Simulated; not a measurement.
Calculated with an electronic-structure code (gas phase, PBE0-D4/def2-TZVP geometries, no zero-point term in ΔE). CCSD(T)/CBS is the MP2 limit (def2-TZVPP, def2-QZVPP) plus CCSD(T) − MP2 in def2-TZVPP, frozen cores. Functionals use def2-TZVPP. For Ga outer-core shells are correlated without core-valence functions, which leaves a few kJ/mol of doubt a bond. Scalar relativity is left out up to krypton. One conformer a species, not always the lowest.

Consider the substitution at a C–N bond: `CN[SiH2]F` + `[OH][Ga]([OH])[OH]` → `C[O][Ga]([OH])[OH]` + `N[SiH2]F`.

```tsv
species	r2SCAN energy (Eh)
`CN[SiH2]F`	-485.85782
`[OH][Ga]([OH])[OH]`	-2152.41487
`C[O][Ga]([OH])[OH]`	-2191.69483
`N[SiH2]F`	-446.57012
```

**Question.** Work out ΔE.

**Answer.** ΔE = (-2191.69483) + (-446.57012) − (-485.85782) − (-2152.41487) = 0.00774 Eh = +20.3 kJ/mol. CCSD(T)/CBS gives +23.1 kJ/mol.

Largest T1 diagnostic among the species: 0.014.

In def2-TZVPP, CCSD(T) changes the Hartree–Fock value by +5.8 kJ/mol (the triples alone add +0.2 kJ/mol) and MP2 changes it by +8.7 kJ/mol.

Wall times of runs on species here (7 to 10 atoms): PBE0-D4/def2-TZVPP single point (4 runs), 1.8 to 4.5 s each; PBE0-D4/def2-TZVP vibrational analysis (3 runs), 43 s to 3.2 min each. They ran on 2 threads of AMD EPYC 7R13 (where recorded). Some hosts were shared, and the program was a development build.
